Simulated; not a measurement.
Species: HAlClS, SMILES `[SH][Al-][Cl]` (charge -1, multiplicity 3).

Question: Give a relaxed geometry from PBE0-D3(BJ)/def2-TZVPD.

Answer: Several could match; the one computed here: the end point of this relaxation (other conformers can exist; outside a Z-matrix the atoms follow the SMILES, hydrogens last).
Z-matrix (Å, degrees):
```
Al
Cl 1 2.2207
S 1 2.2671 2 117.37
H 3 1.3480 1 100.83 2 -85.20
```
